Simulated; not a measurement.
Am LXXXII, configuration [Ne] 3s2 3p2. All-electron calculation, Dirac Kohn-Sham, LB94 model potential, spin-unpolarised, spherical densities, finite nucleus; open shells fill j = l - 1/2 first; Fermi nuclear charge, rms radius 5.9048 fm. Program: a radial shooting solver on a logarithmic mesh with Libxc functionals.

Spin-orbit splittings of the eigenvalues, e(l+1/2) - e(l-1/2), with zeta = 2 splitting/(2l+1) and mean radii in bohr:

shell  occ.  splitting (eV)  zeta (eV)  <r> j=l-1/2  <r> j=l+1/2
2p        6            4624       3082      0.04277      0.05311
3p        2            1266      843.7       0.1216       0.1372

Time and hardware: the calculation behind this took 0.04 s of wall time on one thread (processor not recorded).
